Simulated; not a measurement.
Someone proposes this structure and relaxes it. SiCl(OH)3, start shape: seesaw, trans Cl/O.

```xyz
8

Si    -0.3527    -0.4206     0.2243
Cl    -0.3527    -0.4206     2.3155
O     -0.3527    -0.4206    -1.5135
H      0.5264    -0.4206    -1.9235
O      1.3851    -0.4206     0.2243
H      1.7950    -0.4206     1.1034
O     -1.2216     1.0844     0.2243
H     -1.4266     1.4394    -0.6548
```
Charge 0, spin multiplicity 1.

Task: What does the optimisation end at, by PBE0/def2-TZVP, restricted?

Result: After 16 energy evaluations the energy has fallen by 280.0 kJ/mol and the intended bonds are there, in a shape that is tetrahedral. The end point (C1): minimum.

Final distances Si1–Cl2 2.043 Å, Si1–O3 1.623 Å, Si1–O5 1.629 Å, Si1–O7 1.622 Å; angles at Si1 105, 107, 108, 109, 113, 115°.

Another start of this set ends 1.87 kJ/mol lower at this level (tetrahedral; that end against this one: another conformation, Cl–Si–O–H torsions 54/55° against 42/80/162°; C3). Bonds are judged by distance (1.2 times the sum of covalent radii, 1.32 for bridging hydrogen, 1.5 where pieces are held stiffly; atoms across a flat four-ring of two O, N, S or halogen bridges, and doubly bridged s-block atoms, are not joined).
